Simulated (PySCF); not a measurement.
# State search for AtSe

Unrestricted PBE0; basis At def2-TZVPP with ECP60, Se def2-TZVPP; scalar-relativistic core potentials; PySCF 2.14. Outer shells of the fragments: At 5d10 6s2 6p5; Se 3d10 4s2 4p4.

Followed along the bond (rough minima from three points):

| 2Ms+1 | unpaired | ⟨S²⟩ at the start | R at minimum (Å) | Te (eV) |
| --- | --- | --- | --- | --- |
| 2 | π ↑ | 0.75 | 2.54 | 0.00 |
| 4 | σ ↑, π ↑↑ | 3.76 | none in the scan | ≤ 1.26 |

Solutions found at the starting distance of 2.540 Å, counted from the lowest of them; the search is not exhaustive and high or unbound solutions are not listed, so other states can lie among these:

| 2Ms+1 | unpaired | term | E (eV) | ⟨S²⟩ | ⟨Lz²⟩ | μ (D) |
| --- | --- | --- | --- | --- | --- | --- |
| 2 | π ↑ | ²Π | 0.00 | 0.75 | 1.01 | -1.11 |
| 4 | σ ↑, π ↑↑ | ⁴Σ⁻ | 1.63 | 3.76 | 0.00 | 0.08 |
| 2 | σ ↓, π ↑↑ | mixed | 2.04 | 1.76 | 0.00 | 0.02 |
| 2 | σ ↑, π ↑↓ | mixed | 2.08 | 1.76 | 2.02 | -0.15 |
| 2 | σ ↑ | mixed | 2.83 | 1.00 | 2.01 | -0.88 |
| 4 | σ ↑, π ↑↑ | mixed | 3.59 | 3.76 | 2.02 | -2.37 |

A term symbol is given only where ⟨S²⟩ and ⟨Lz²⟩ are close to those of a pure state; real π, δ and φ orbitals otherwise mix terms. A positive dipole means At(−)Se(+).

Spin–orbit coupling is left out, which matters for elements this heavy, above all for dissociation energies. Counting both spins, an empty level lies below a filled one in some of these solutions, because spin and occupation are held.

Cost: the PySCF run behind this (2 atoms in its input) took 26 s of wall time on 2 threads of Arm Neoverse V1. The host was shared with other jobs.
